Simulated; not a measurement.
Cartesian coordinates in Å:
```
C 0.256 -1.505 0.592
B -0.271 -0.437 -0.423
C 0.624 0.337 -1.447
F -1.602 -0.289 -0.529
S -0.336 1.930 1.717
H 1.221 -1.233 1.023
H 0.412 -2.447 0.049
H -0.453 -1.715 1.395
H 1.580 0.642 -1.017
H 0.126 1.208 -1.876
H 0.861 -0.340 -2.279
H -0.970 2.583 0.732
H -1.450 1.267 2.062
```

Total charge 0; spin multiplicity 1. The bonds changed during the relaxation, so this is another structure than the one it started from.

Task: List the B3LYP/def2-TZVPP orbital energies in eV. (Estimate.)

Result: the program gave: Occupied: -2418.29, -671.28, -275.99, -275.98, -216.29, -184.54, -160.86, -160.78, -160.62, -32.48, -20.49, -19.40, -18.65, -14.45, -12.46, -12.34, -12.28, -11.62, -10.91, -10.56, -10.31, -10.29, -10.25, -8.34, -7.45. Lowest empty: 0.02, 0.13, 0.27, 1.13, 1.83, 2.45, 2.66, 2.94.

B3LYP here is the variant with VWN-RPA as its local correlation; programs differ in this.
